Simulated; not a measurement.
Ra, configuration [Rn] 7s2. Calculated with a radial shooting solver on a logarithmic mesh with Libxc functionals: Dirac Kohn-Sham, LDA (Slater exchange, Perdew-Wang correlation), spin-unpolarised, spherical densities, finite nucleus; Fermi nuclear charge, rms radius 5.7211 fm.

Normalised radial functions P(r) = r R(r) (large component), r in bohr:

```
   r/bohr * 5p3/2, o 6p1/2, + 6p3/2 (the largest magnitude, 1.29, reaches the edge; | marks zero, & curves that meet)
 0.001771                             &
 0.002078                             &
 0.002439                             &
 0.002862                             &
 0.003359                             &o
 0.003973                             +&
 0.004662                             +&
 0.005471                             +&
 0.006421                             |&
 0.007595                             |&*
 0.008913                             |+&
  0.01046                             |+o*
  0.01227                             |+o*
   0.0144                             | & *
  0.01704                             | +o *
     0.02                             | +o  *
  0.02347                             |  &   *
  0.02754                             |  &   *
  0.03257                             |  &    *
  0.03823                             | o+   *
  0.04486                             | &   *
  0.05264                             |o+ *
  0.06178                            o|&
  0.07308                           &+|
  0.08576                       * o + |
   0.1006                    *    o+  |
   0.1181                  *      &   |
   0.1397                    *     &  |
   0.1639                        *  + o
   0.1924                             |& o
   0.2258                             |  + o  *
   0.2649                             |    +o       *
   0.3134                             |    &         *
   0.3678                             | o +      *
   0.4316                          o  + *
   0.5065                    * o  +   |
   0.5992         *          o+       |
   0.7031   *                 &       |
   0.8251  *                    + o   |
   0.9683     *                      +|  o
    1.136           *                 |    +   o
    1.344                  *          |          +   o
    1.577                       *     |              +  o
    1.851                          *  |                &
    2.172                            *|              o+
     2.57                             *          o +
    3.016                             *      o  +
    3.539                             *   o +
    4.153                             * o +
    4.873                             *o+
    5.765                             &+
    6.765                             &
    7.939                             &
    9.316                             &
    11.02                             &
    12.93                             &
    15.18                             &
```

5p3/2: eigenvalue -148.99 eV, 3 radial nodes at r = 0.0660, 0.187, 0.447 bohr, <r> = 0.850 bohr, 90 % of the charge inside 1.21 bohr. 6p1/2: eigenvalue -20.912 eV, 4 radial nodes at r = 0.0564, 0.166, 0.391, 0.909 bohr, <r> = 1.91 bohr, 90 % of the charge inside 2.78 bohr. 6p3/2: eigenvalue -15.216 eV, 4 radial nodes at r = 0.0658, 0.186, 0.431, 1.01 bohr, <r> = 2.18 bohr, 90 % of the charge inside 3.18 bohr.

The calculation behind this took 0.23 s of wall time on one thread (processor not recorded).
